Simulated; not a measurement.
Tuning the range parameter of LC-ωPBE so that −HOMO meets the ionisation energy; basis def2-SVP. System: HfCp(NMe2)3 (C11H23HfN3). Charge 0, multiplicity 1. Geometry: PBE-D4/def2-SVP. The ionised state is a doublet.

Geometry of the singlet:

```tsv
atom	x (Å)	y (Å)	z (Å)
Hf1	0.162	-0.104	0.226
C2	2.184	-1.189	1.353
C3	1.073	-1.997	1.736
C4	0.236	-1.215	2.584
C5	0.833	0.075	2.731
C6	2.038	0.091	1.973
H7	3.018	-1.495	0.706
H8	0.892	-3.035	1.433
H9	-0.698	-1.556	3.049
H10	0.433	0.907	3.325
H11	2.738	0.931	1.882
N12	-1.582	0.924	0.690
C13	-2.089	1.853	-0.312
C14	-2.431	0.924	1.863
H15	-3.114	1.570	-0.659
H16	-1.428	1.877	-1.201
H17	-2.163	2.897	0.085
H18	-2.065	0.220	2.633
H19	-2.497	1.938	2.333
H20	-3.480	0.626	1.614
N21	-0.476	-1.572	-1.084
C22	0.444	-2.563	-1.604
C23	-1.843	-1.825	-1.494
H24	0.202	-3.600	-1.258
H25	1.490	-2.347	-1.295
H26	0.441	-2.588	-2.722
H27	-2.522	-1.045	-1.095
H28	-1.947	-1.833	-2.608
H29	-2.217	-2.817	-1.133
N30	1.152	1.193	-1.054
C31	1.618	2.468	-0.547
C32	1.515	0.984	-2.440
H33	2.735	2.562	-0.561
H34	1.287	2.629	0.502
H35	1.217	3.325	-1.144
H36	1.121	0.016	-2.806
H37	1.103	1.787	-3.103
H38	2.624	0.985	-2.598
```

In the def2 sets Hf takes a core potential; there is no spin–orbit coupling.

```json
{"ω (1/bohr)": "0.1", "HOMO (eV)": "-5.84", "LUMO (eV)": "0.46", "vertical IE (eV)": "6.64", "HOMO + IE (eV)": "0.80"}
{"ω (1/bohr)": "0.15", "HOMO (eV)": "-6.41", "LUMO (eV)": "0.97", "vertical IE (eV)": "6.79", "HOMO + IE (eV)": "0.38"}
{"ω (1/bohr)": "0.2", "HOMO (eV)": "-6.90", "LUMO (eV)": "1.35", "vertical IE (eV)": "6.98", "HOMO + IE (eV)": "0.09"}
{"ω (1/bohr)": "0.3", "HOMO (eV)": "-7.64", "LUMO (eV)": "1.83", "vertical IE (eV)": "7.31", "HOMO + IE (eV)": "-0.32"}
```

Question: Where does the tuning condition hold?

Answer: Near ω = 0.22 bohr⁻¹, by linear interpolation.

Timing: 8 timed runs behind this (inputs of 38 atoms) took 2.9 to 9.6 s of wall time each (median 5.8 s), on one NVIDIA H100 GPU, with 2 threads of AMD EPYC 7R13. Launch command: `dft run in.yaml --threads 2 --pin off --events-out ev --progress --plain --max-ram 22528MiB --backend cuda --devices 0, --max-vram 18GiB`. The hosts and some GPUs were shared with other jobs. The program was a development build.
